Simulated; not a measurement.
Reactions of C3H7NSe (`C=C([SeH])CN`).

Isolated molecules relaxed with PBE0-D4/def2-TZVP; ΔE leaves out vibrations. CCSD(T)/CBS is the MP2 limit (def2-TZVPP, def2-QZVPP) plus CCSD(T) − MP2 in def2-TZVPP, frozen cores. This one scheme is used for every species. For Ge, Se outer-core shells are correlated without core-valence functions, which leaves a few kJ/mol of doubt a bond. Scalar relativity is left out up to krypton. Each species was taken in one conformer, which may not be the lowest.

Task: Order these by ΔE at CCSD(T)/CBS, lowest first. (An estimate is asked.)
A. `C=C([SeH])CN` → `C[Se]CC=N`
B. `C=C([SeH])CN` + `C#CC=C` → `C=CC#C[SeH]` + `C=CCN`
C. `C=C([SeH])CN` + `[NH2][GeH]([OH])[SH]` → `[OH][GeH]([SH])[SeH]` + `C=C(N)CN`
D. `C=C([SeH])CN` + NH₃ → `C=C(N)CN` + H₂Se

Result: C (-0.48 eV), A (-0.20 eV), D (+0.03 eV), B (+0.19 eV).

Largest T1 diagnostic: 0.012, for `C#CC=C`.

Wall-clock times of runs on species here: CCSD(T)/def2-TZVPP single point (10 runs), 1.4 s to 7.2 min each. They ran on 2 to 4 threads of various AMD EPYC and Arm Neoverse processors (where recorded). Some shared hosts; development build.
